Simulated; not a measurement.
`B[O][AlH][NH2]` + `C=NB[SiH3]` → `C=N[BH][AlH][NH2]` + `BO[SiH3]`  (redistribution)

Calculated with an electronic-structure code (gas phase, PBE0-D4/def2-TZVP geometries, no zero-point term in ΔE). CBS: MP2 limit from def2 TZ/QZ plus the TZ coupled-cluster correction, frozen cores. DFT in def2-TZVPP. B3LYP here is the variant with VWN-RPA as its local correlation; programs differ in this. HSE06 is defined as in plane-wave codes. Each species was taken in one conformer, which may not be the lowest.

`B[O][AlH][NH2]`:

```xyz
9

B    -0.742    0.547    1.965
O    -0.512    0.360    0.668
Al   -0.232    0.139   -0.981
N     1.159   -0.822   -1.463
H    -1.440   -0.231    2.566
H    -0.249    1.491    2.530
H    -1.206    0.787   -2.028
H     1.815   -1.259   -0.837
H     1.408   -1.011   -2.420
```

`C=NB[SiH3]`:

```xyz
10

C    -1.657   -1.371   -0.527
N    -0.630   -0.945    0.031
B     0.476   -0.451    0.614
Si    1.117    1.390    0.100
H    -1.602   -1.937   -1.459
H    -2.648   -1.194   -0.102
H     1.046   -1.127    1.423
H     2.502    1.328   -0.449
H     1.154    2.283    1.293
H     0.242    2.025   -0.925
```

`C=N[BH][AlH][NH2]`:

```xyz
11

C    -0.611    1.552   -1.546
N    -0.312    0.353   -1.376
B     0.017   -0.925   -1.134
Al    0.459   -1.385    0.899
N     0.367   -0.056    2.070
H     0.153    2.299   -1.776
H    -1.646    1.893   -1.476
H     0.034   -1.685   -2.062
H     0.866   -2.800    1.501
H     0.123    0.894    1.842
H     0.550   -0.140    3.057
```

`BO[SiH3]`:

Z-matrix (Å, degrees):
```
Si
O 1 1.658
H 1 1.482 2 107.9
H 1 1.482 2 107.9 3 -118.9
H 1 1.485 2 110.1 3 120.6
B 2 1.347 1 132.3 3 -120.7
H 6 1.199 2 118.0 1 180.0
H 6 1.204 2 120.0 1 0.0
```

```csv
level,ΔE (kJ/mol),difference from CCSD(T)/CBS
LDA (SPW92),65.0,0.4
PBE-D4,63.8,-0.8
revPBE-D4,63.0,-1.6
BLYP-D4,64.7,0.1
r2SCAN-D4,67.7,3.1
B97M-V,71.9,7.3
PBE0-D4,66.0,1.4
B3LYP-D4,66.6,2.0
r2SCANh-D4,68.4,3.8
r2SCAN0-D4,69.1,4.5
HSE06-D4,65.7,1.1
BHLYP-D4,68.0,3.4
CAM-B3LYP-D4,68.5,3.9
ωB97X-V,66.8,2.2
ωB97M-V,66.2,1.6
B2PLYP,67.2,2.6
PBE,64.7,0.1
revPBE,65.1,0.5
BLYP,66.5,1.9
r2SCAN,68.0,3.4
PBE0,66.9,2.3
B3LYP,68.0,3.4
r2SCANh,68.6,4.0
r2SCAN0,69.4,4.8
LC-ωPBE,71.2,6.6
RPA@PBE/def2-TZVPP,60.2,-4.4
HF/def2-SVP,81.6,17.0
CCSD/def2-SVP,78.9,14.3
CCSD(T)/def2-SVP,77.1,12.5
HF/def2-TZVPP,68.9,4.3
MP2/def2-TZVPP,66.4,1.8
SCS-MP2/def2-TZVPP,65.4,0.8
CCSD/def2-TZVPP,66.9,2.3
CCSD(T)/def2-TZVPP,65.3,0.7
HF/def2-QZVPP,68.3,3.7
MP2/def2-QZVPP,65.8,1.2
SCS-MP2/def2-QZVPP,65.0,0.4
HF/CBS(def2),68.2,3.6
MP2/CBS(def2),65.8,1.2
CCSD/CBS(def2),66.2,1.6
CCSD(T)/CBS,64.6,0
```

Largest T1 diagnostic among the species: 0.017.

Leaving LDA and LC-ωPBE aside and taking each functional with its dispersion term where it has one, the values spread over 8.9 kJ/mol, from revPBE-D4 to B97M-V. At CCSD(T), def2-SVP lies +12.5 kJ/mol from the extrapolated value and def2-TZVPP +0.7 kJ/mol.

CCSD(T)/CBS has its own doubt, a few kJ/mol and more with outer-core shells, so smaller differences from it don't rank the levels.

Wall-clock times of runs on species here (8 to 11 atoms): revPBE-D4/def2-TZVPP single point (4 runs), 0.8 to 4.2 s each; PBE0-D4/def2-TZVPP single point (4 runs), 1 to 4.7 s each; CCSD(T)/def2-SVP single point (4 runs), 0.6 to 6 s each; r2SCAN0-D4/def2-TZVPP single point (4 runs), 1.9 to 8.5 s each; wB97M-V/def2-TZVPP single point (4 runs), 3.7 to 17 s each; PBE0-D4/def2-TZVP vibrational analysis (4 runs), 25 s to 3.7 min each. They ran on 2 to 4 threads of various Arm Neoverse and Intel Xeon processors (where recorded). Some hosts were shared, and the program was a development build.
